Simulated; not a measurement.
Wavefunction ladder for C₂H₃BZn (`C#C[BH][ZnH]`)

```tsv
atom	x (Å)	y (Å)	z (Å)
C1	0.0648	1.9615	0.7986
C2	-0.1281	0.7720	0.6534
B3	-0.3367	-0.6883	0.4132
Zn4	0.2862	-1.5472	-1.3749
H5	0.2285	3.0053	0.9385
H6	-0.8679	-1.3151	1.2856
H7	0.7532	-2.1882	-2.7143
```

The species carries charge 0 and has multiplicity 1. For Zn the d shell is correlated and the shells below it are frozen. Scalar relativity is left out up to krypton. Geometry: relaxed with PBE0-D4/def2-TZVP. Frozen core, restricted reference.

```tsv
basis	HF (Eh)	MP2 corr.
def2-SVP	-1879.54194	-0.63283
def2-TZVPP	-1879.90102	-0.90522
def2-QZVPP	-1879.94628	-0.96630
```

Question: Estimate the CCSD correlation energy and the (T) correction in each basis where they were run (hartree).

Answer: 
```csv
basis,CCSD corr.,(T)
def2-SVP,-0.64107,-0.02408
def2-TZVPP,-0.88190,-0.03658
```

Wall times of runs on this molecule (7 atoms): PBE0-D4/def2-SVP single point, 1.2 s; PBE0-D4/def2-TZVP vibrational analysis, 1.8 min. They ran on 2 threads of Arm Neoverse V2. The hosts were shared, so the times are rough. The program was a development build.
